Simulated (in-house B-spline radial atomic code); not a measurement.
## OLYP excitations of Mc IV (Mc3+)

Method: OLYP. Computed with an all-electron radial atomic-structure program (B-spline basis): linear response of the closed shell [Rn] 5f14 6d10 7s2 with the functional's adiabatic kernel; scalar-relativistic (spin-free one-electron X2C), finite nucleus, no spin-orbit coupling, no double excitations, S, P, D and F terms only; shells from n = 5 respond. Only terms of natural parity with L up to 3 were computed.

The configuration is carried over from the isoelectronic series.

Spin-orbit coupling is strong here, so these LS terms don't match observed levels.

Command:
```bash
python run_td.py task.json out
```
Settings (radii: box in bohr, nucleus in fm):
```
Z                        115
electrons                112
configuration            [Rn] 5f14 6d10 7s2
hamiltonian              x2c
method                   optx,lyp
box_radius               23.08
rms_radius               6.10357
intervals                71
```

Time taken, with all properties: 5.9 s on 1 thread of Arm Neoverse N1, with other jobs on the host.

The lowest states, in the order of their Tamm-Dancoff energies; the method's threshold (minus the highest occupied level) is 42.85 eV. Labels give the largest channel, * marks a mixed state, and oscillator strengths are full-response dipole values. Semilocal kernels can invert the small singlet-triplet splittings of Rydberg terms. Energies in eV:

```json
{"state": "7s → 7p 3P", "full response": "15.932", "Tamm-Dancoff": "16.029", "oscillator strength": "-"}
{"state": "7s → 7p 1P", "full response": "17.980", "Tamm-Dancoff": "18.172", "oscillator strength": "1.01"}
{"state": "6d → 7p 3P", "full response": "20.810", "Tamm-Dancoff": "20.858", "oscillator strength": "-"}
{"state": "6d → 7p 3F", "full response": "20.874", "Tamm-Dancoff": "20.920", "oscillator strength": "-"}
{"state": "6d → 7p 1F", "full response": "21.466", "Tamm-Dancoff": "21.472", "oscillator strength": "-"}
{"state": "6d → 7p 1P", "full response": "22.718", "Tamm-Dancoff": "22.946", "oscillator strength": "1.71"}
{"state": "7s → 8s 3S", "full response": "?", "Tamm-Dancoff": "?", "oscillator strength": "-"}
{"state": "7s → 8s 1S", "full response": "26.394", "Tamm-Dancoff": "26.429", "oscillator strength": "-"}
{"state": "7s → 7d 3D", "full response": "28.170", "Tamm-Dancoff": "28.183", "oscillator strength": "-"}
{"state": "7s → 7d 1D", "full response": "28.373", "Tamm-Dancoff": "28.384", "oscillator strength": "-"}
{"state": "6d → 8s 3D", "full response": "30.54", "Tamm-Dancoff": "30.54", "oscillator strength": "-"}
{"state": "6d → 8s 1D", "full response": "30.72", "Tamm-Dancoff": "30.73", "oscillator strength": "-"}
{"state": "7s → 6f 3F", "full response": "?", "Tamm-Dancoff": "?", "oscillator strength": "-"}
{"state": "7s → 8p 3P", "full response": "30.93", "Tamm-Dancoff": "30.95", "oscillator strength": "-"}
{"state": "7s → 8p 1P", "full response": "31.20", "Tamm-Dancoff": "31.23", "oscillator strength": "0.00389"}
{"state": "7s → 6f 1F", "full response": "31.37", "Tamm-Dancoff": "31.38", "oscillator strength": "-"}
```

Where does 7s → 8s 3S lie?

At 26.014 eV in full response, 26.021 eV in Tamm-Dancoff.

Where does 7s → 6f 3F lie?

At 30.78 eV in full response, 30.82 eV in Tamm-Dancoff.

How large is the singlet-triplet splitting of 7s → 7p (P terms) in Tamm-Dancoff?

2.14 eV, from the unrounded values.

What polarisabilities and dispersion coefficient does the method give?

Dipole 9.248 bohr³, quadrupole 23.5 bohr⁵, C6 77.37 hartree·bohr⁶ for two such species.
